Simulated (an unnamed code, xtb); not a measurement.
One start relaxed at several levels (xtb for GFN2-xTB, else the unnamed code in def2-TZVP; the unnamed code runs restricted): C3H10Al2 (intended: SMILES C[CH2][AlH][CH2][AlH2]), force-field geometry of the drawing.

```xyz
15

C     -0.0027    -1.6894     2.1681
C     -0.5240    -1.3541     0.7779
Al    -0.1717     0.5576     0.3095
C      0.9433     0.9957    -1.2787
Al    -0.1420     2.0475    -2.5742
H      1.0951    -1.5265     2.2180
H     -0.2138    -2.7554     2.3958
H     -0.5048    -1.0573     2.9312
H     -1.6189    -1.5335     0.7364
H     -0.0239    -2.0004     0.0261
H     -0.7936     1.7279     1.1990
H      1.8237     1.5911    -0.9608
H      1.2849     0.0564    -1.7598
H      0.5100     2.5324    -3.9486
H     -1.6617     2.4081    -2.2400
```
Charge 0, spin multiplicity 1.

Bonds are judged by distance (1.2 times the sum of covalent radii, 1.32 for bridging hydrogen, 1.5 where pieces are held stiffly; atoms across a flat four-ring of two O, N, S or halogen bridges, and doubly bridged s-block atoms, are not joined).

```json
[
 {"level": "GFN2-xTB", "first stationary point": "minimum", "lowering from it (kcal/mol)": "0.0", "final structure": "formed Al–Al (bonds: 1 Al–Al, 3 Al–C, 3 Al–H, 1 C–C, 7 C–H)", "point group": "C1", "Al–C bonds (Å)": "1.995 to 2.005", "C–C bonds (Å)": "1.542", "Al–H bonds (Å)": "1.556 to 1.649", "lowest mode (cm⁻¹)": "42", "rough cost (core-s, shared machine)": "-"},
 {"level": "PBE", "first stationary point": "minimum", "lowering from it (kcal/mol)": "0.0", "final structure": "same bonds", "point group": "C1", "Al–C bonds (Å)": "1.945 to 1.976", "C–C bonds (Å)": "1.537", "Al–H bonds (Å)": "1.599 to 1.605", "lowest mode (cm⁻¹)": "20", "rough cost (core-s, shared machine)": "900"},
 {"level": "PBE0", "first stationary point": "minimum", "lowering from it (kcal/mol)": "0.0", "final structure": "same bonds", "point group": "C1", "Al–C bonds (Å)": "1.933 to 1.963", "C–C bonds (Å)": "1.528", "Al–H bonds (Å)": "1.590 to 1.595", "lowest mode (cm⁻¹)": "24", "rough cost (core-s, shared machine)": "1000"}
]
```

GFN2-xTB: The intended structure (SMILES C[CH2][AlH][CH2][AlH2]) lies 2.63 kcal/mol higher at this level.
PBE: Another start of this set ends 0.19 kcal/mol lower at this level (same bonds; that end against this one: another conformation, C–Al–C–C torsions 3° against 176°; C1).
PBE0: Another start of this set ends 0.18 kcal/mol lower at this level (same bonds; that end against this one: another conformation, C–Al–C–C torsions 3° against 175°; C1).
